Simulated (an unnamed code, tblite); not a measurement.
Isomers of Cs$_{3}$Ge$_{3}$Br$_{9}$ (singlet), found by a short tight-binding search and relaxed with PBE-D4/def2-SVP in the unnamed code.

In the def2 sets Cs takes a core potential; there is no spin–orbit coupling. The xTB rows come from tblite. Correlated methods freeze 108 core orbitals; core or outer-core shells of Cs, Ge, Br are correlated, in sets that lack core-valence functions. Single mean-field runs in def2-SVP, def2-TZVP are fitted with def2-universal-jkfit.

Other spin states weren't relaxed.

A:

```xyz
15

Cs   -2.3987    2.4910    0.3915
Cs    3.9577    0.4148    2.9099
Cs   -0.4244   -2.5149   -1.9995
Ge    2.2944    0.4772   -1.1384
Ge   -0.3730   -0.1509    2.8112
Ge   -3.7909   -0.0067   -2.8438
Br    1.0512   -0.3352    4.8543
Br    2.6978   -1.0052   -3.1047
Br    0.8300    1.9549    1.8355
Br   -2.2960    1.1684    3.7434
Br    2.0063   -1.5211    0.5286
Br   -3.4776   -0.9378   -0.4894
Br   -3.2795   -2.0621   -4.1140
Br   -1.4674    1.0330   -2.8586
Br    4.6699    0.9947   -0.5260
```

B:

Cartesian coordinates in Å:
```
Cs -2.3518 -1.1598 0.8352
Cs 3.2547 -3.2098 -2.9585
Cs 0.7926 2.1552 3.6452
Ge 2.2060 -0.1260 0.2531
Ge -0.0066 -0.3419 -2.5804
Ge -3.0626 2.9760 1.5771
Br 4.1818 -1.6839 0.0761
Br 0.9387 -1.2292 -4.7528
Br 3.4506 1.7445 1.3919
Br -2.4232 -0.6111 -2.9329
Br -0.9229 2.2166 0.4163
Br 1.1261 -1.1272 2.3524
Br -2.7536 1.4265 3.5971
Br -4.6703 1.5677 0.3632
Br 0.2406 -2.5975 -1.2830
```

C:

```xyz
15

Cs   -3.602   -0.801   -0.883
Cs    1.238    1.570    0.173
Cs    1.027    2.542   -4.600
Ge   -3.476   -2.738    3.705
Ge    4.419    3.800   -2.456
Ge   -0.343   -2.324    1.559
Br   -1.549   -0.098    1.971
Br   -3.629   -3.605    1.322
Br    3.772    1.344   -2.501
Br    4.168    4.239   -4.888
Br    2.107    4.614   -1.749
Br   -4.161   -4.720    4.857
Br    1.945   -1.512    2.017
Br   -0.810   -3.229    3.910
Br   -1.106    0.919   -2.436
```

D:

Cartesian coordinates in Å:
```
Cs -0.302 -1.262 4.509
Cs 0.446 -2.639 -2.479
Cs 3.076 3.500 0.035
Ge -2.315 -2.224 0.864
Ge -0.416 1.056 0.872
Ge 0.502 1.716 -2.890
Br -0.436 3.517 0.249
Br 1.568 1.236 2.523
Br 2.121 0.367 -1.369
Br -2.419 -4.102 -0.802
Br 0.707 0.121 -4.824
Br -2.201 1.067 2.677
Br -2.803 -3.431 2.984
Br 2.208 3.425 -3.497
Br 0.264 -2.349 1.150
```

**Question.** Estimate which lies lowest at each level, and how far above it the others are (kJ/mol).

**Answer.** 
```tsv
level	A	B	C	D
GFN1-xTB	0.0	28.3	201.3	52.9
GFN2-xTB	0.0	11.2	50.3	4.7
HF/def2-SVP	0.0	19.2	23.7	42.8
LDA (SPW92)/def2-TZVP	2.1	0.0	34.6	8.7
PBE-D4/def2-SVP	0.0	3.6	42.5	13.4
PBE-D4/def2-TZVP	0.0	0.8	32.9	10.9
r2SCAN-D4/def2-TZVP	0.0	3.1	33.3	17.2
PBE0-D4/def2-SVP	0.0	3.5	41.8	14.9
PBE0-D4/def2-TZVP	0.0	0.9	32.8	13.3
RPA@PBE/def2-SVP	0.0	11.0	43.8	27.5
MP2/def2-SVP	0.0	5.9	46.1	20.1
```
Point groups (tolerance 0.1 Å): A not assigned, B not assigned, C not assigned, D not assigned. Lower isomers may exist. From def2-SVP to def2-TZVP the PBE0 values move by up to 8.9 kJ/mol, so results in the small set are rough.

Cost (inputs of 15 atoms), on AMD EPYC 7R13, for example: PBE-D4/def2-SVP single point in the unnamed code (4 runs), 3.9 to 8 s each on one NVIDIA H100 GPU, with 2 threads; PBE0-D4/def2-SVP single point in the unnamed code (4 runs), 6 to 8.5 s each on one NVIDIA H100 GPU, with 2 threads; PBE-D4/def2-TZVP single point in the unnamed code (4 runs), 8 to 15 s each on one NVIDIA H100 GPU, with 2 threads; PBE0-D4/def2-TZVP single point in the unnamed code (4 runs), 8 to 11 s each on one NVIDIA H100 GPU, with 2 threads; MP2/def2-SVP single point in the unnamed code (4 runs), 9.5 to 13 s each on one NVIDIA H100 GPU, with 2 threads. The times give a sense of scale, and aren't a controlled comparison. The hosts and some GPUs were shared with other jobs. The unnamed code was a development build.
